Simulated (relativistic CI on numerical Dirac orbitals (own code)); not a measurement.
Electric-dipole transitions in At22+

Method of calculation: Dirac-Coulomb-Breit CI, separate exchange-only KLI orbitals for each configuration, QED by a radiative potential, unscaled Slater integrals (own radial code, finite nucleus).

Configurations in the expansion (outside the closed core [Kr] 4d10): 4f14.5s2.5p, 4f14.5s.5p2, 4f14.5s2.5d, 4f14.5s.5p.5d, 4f14.5s2.5f, 4f13.5s2.5p2, 4f14.5s.5p.5f, 4f14.5s2.5g, 4f14.5p2.5d, 4f14.5s2.6s, 4f14.5s.5d2, 4f14.5s.5p.5g, 4f14.5p3, 4f13.5p4, 4f14.5p.5d2, 4f14.5d3, 4f14.5d2.5f, 4f13.5p2.5d2. Double excitations out of closed p, d and f shells are left out; levels of such configurations are missing from the list, as are those of other unlisted configurations, and high levels can miss mixing partners. These lack a partner that the ground configuration has and come out too high: 4f14.5s2.5g, 4f14.5s2.6s.

```tsv
λ vac (Å)	Lower	Upper	A (s⁻¹)	log gf	S velocity/length
97.654	4f14.5s.5p2 4P_1/2 [3]	4f14.5s.5p.5d 4D°_3/2 [34]	5.49e+11	0.50	1.01
97.995	4f14.5s2.5p 2P°_1/2 [1]	4f14.5s2.5d 2D_3/2 [11]	5.39e+11	0.49	1.01
98.809	4f14.5s.5p2 2D_3/2 [6]	4f14.5s.5p.5d 2F°_5/2 [63]	3.86e+11	0.53	0.98
99.673	4f14.5s.5p2 2D_5/2 [5]	4f14.5s.5p.5d 4D°_7/2 [58]	4.14e+11	0.69	0.99
100.43	4f14.5s.5p2 2D_5/2 [5]	4f14.5s.5p.5d 4D°_5/2 [56]	2.99e+11	0.43	1.00
109.28	4f14.5s2.5d 2D_3/2 [11]	4f14.5s2.5f 2F°_5/2 [73]	4.00e+11	0.63	0.98
116.13	4f14.5s2.5d 2D_3/2 [11]	4f14.5s.5p.5d 2D°_5/2 [69]	3.82e+11	0.67	0.98
119.52	4f14.5s2.5d 2D_5/2 [12]	4f14.5s2.5f 2F°_7/2 [75]	7.00e+11	1.08	0.98
120.16	4f14.5s.5p.5d 2D°_5/2 [69]	4f14.5s.5p.5f 2F_7/2 [150]	8.55e+11	1.17	0.90
123.61	4f14.5s.5p2 2P_3/2 [14]	4f14.5s2.5f 2F°_5/2 [73]	2.80e+11	0.59	0.99
123.77	4f14.5s2.5f 2F°_5/2 [73]	4f14.5s.5p.5f 2G_7/2 [156]	9.35e+11	1.23	0.90
124.01	4f14.5s2.5p 2P°_3/2 [2]	4f14.5s.5p2 2P_3/2 [14]	4.33e+11	0.60	1.00
124.24	4f14.5s.5p2 4P_5/2 [10]	4f14.5s.5p.5d 2F°_7/2 [65]	3.22e+11	0.77	0.98
125.63	4f14.5s.5p2 2P_3/2 [14]	4f14.5p3 2P°_3/2 [72]	5.53e+11	0.72	1.01
126.28	4f14.5s2.5f 2F°_7/2 [75]	4f14.5s.5p.5f 2G_9/2 [153]	9.44e+11	1.35	0.90
127.99	4f14.5s2.5p 2P°_3/2 [2]	4f14.5s2.5d 2D_5/2 [12]	3.38e+11	0.70	0.99
129.78	4f14.5s.5p2 2D_3/2 [6]	4f14.5s.5p.5d 2F°_5/2 [46]	2.50e+11	0.58	1.00
129.85	4f14.5s.5p2 4P_5/2 [10]	4f14.5s.5p.5d 2D°_5/2 [61]	2.19e+11	0.52	0.99
131.05	4f14.5s.5p2 4P_3/2 [4]	4f14.5s.5p.5d 4P°_5/2 [35]	1.52e+11	0.37	0.98
133.18	4f14.5s.5p2 2D_5/2 [5]	4f14.5s.5p.5d 4F°_7/2 [38]	1.29e+11	0.44	0.99
```

Terms are leading LS components. Brackets give the number of a level in order of energy, since labels repeat. The list gives strong lines, with weight on those to low levels, among the lowest 200 of 1482 levels, so that lines to higher ones, which can be the strongest, are missing. Levels whose partners in the same complex of configurations lie outside the list can be far off, and so can their lines. Rates are taken at the computed energies, electric ones in the length gauge. A velocity-to-length ratio far from 1 marks an uncertain rate.

At this charge energies of transitions that change n are usually good to better than 1 %, and those within a shell (Δn = 0) to a few per cent.

LS names give the leading component of a level, which can be under half, so a name can repeat, a term be missing and a line seem to break the LS rules.

Timing: the run behind this took 4.7 s (wall time) on one thread of Intel Xeon Platinum 8259CL (Skylake/Cascade Lake). The host was shared, so the time is rough.
